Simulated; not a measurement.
Consider the formal exchange of groups at a C–F bond: `BOC(C)F` + CH₄ → `BOC(C)C` + H–F.

Program: an electronic-structure code. Geometries: PBE0-D4/def2-TZVP. ΔE: electronic, gas phase. CBS: MP2 limit from def2 TZ/QZ plus the TZ coupled-cluster correction, frozen cores. This one scheme is used for every species. Functionals use def2-TZVPP. B3LYP here is the variant with VWN-RPA as its local correlation; programs differ in this. Each species was taken in one conformer, which may not be the lowest.

```tsv
level	ΔE (kJ/mol)	difference from CCSD(T)/CBS
PBE-D4	-3.6	12.0
r2SCAN-D4	2.8	18.4
PBE0-D4	-6.0	9.6
B3LYP-D4	0.0	15.6
ωB97X-V	0.8	16.4
ωB97M-V	-1.7	13.9
B2PLYP	-0.6	15.0
PBE	1.4	17.0
r2SCAN	4.3	19.9
PBE0	-1.6	14.0
B3LYP	7.9	23.5
HF/def2-TZVPP	14.7	30.3
MP2/def2-TZVPP	-19.1	-3.5
SCS-MP2/def2-TZVPP	-11.7	3.9
CCSD/def2-TZVPP	-8.9	6.7
CCSD(T)/def2-TZVPP	-10.8	4.8
HF/def2-QZVPP	14.0	29.6
MP2/def2-QZVPP	-22.1	-6.5
SCS-MP2/def2-QZVPP	-14.8	0.8
HF/CBS(def2)	13.9	29.5
MP2/CBS(def2)	-23.9	-8.3
CCSD/CBS(def2)	-13.7	1.9
CCSD(T)/CBS	-15.6	0
```

Largest T1 diagnostic among the species: 0.013.

In def2-TZVPP, CCSD(T) changes the Hartree–Fock value by −25.5 kJ/mol (the triples alone add −1.9 kJ/mol) and MP2 changes it by −33.8 kJ/mol. From PBE to PBE0 (25 % exact exchange), in def2-TZVPP and without D4, ΔE moves by −3.0 kJ/mol. The D4 term adds −7.8 kJ/mol with B3LYP and −4.4 kJ/mol with PBE0; it sums over pairs of atoms, weighted by their polarisabilities, and B3LYP, whose exchange is more repulsive, gets the larger term.

CCSD(T)/CBS has its own doubt, a few kJ/mol and more with outer-core shells, so smaller differences from it don't rank the levels.

Wall-clock times of runs on species here (2 to 14 atoms): PBE-D4/def2-TZVPP single point (4 runs), 0.2 to 2.3 s each on 2 to 4 threads; PBE0-D4/def2-TZVP vibrational analysis (3 runs), 1.2 s to 2.8 min each on 2 to 4 threads; CCSD(T)/def2-QZVPP single point (2 runs), 0.75 to 4.8 s each on 2 threads; CCSD(T)/def2-TZVPP single point (4 runs), 0.25 s to 3.6 min each on 2 to 4 threads. The processor was Arm Neoverse V2 (where recorded). Some hosts were shared, and the program was a development build.
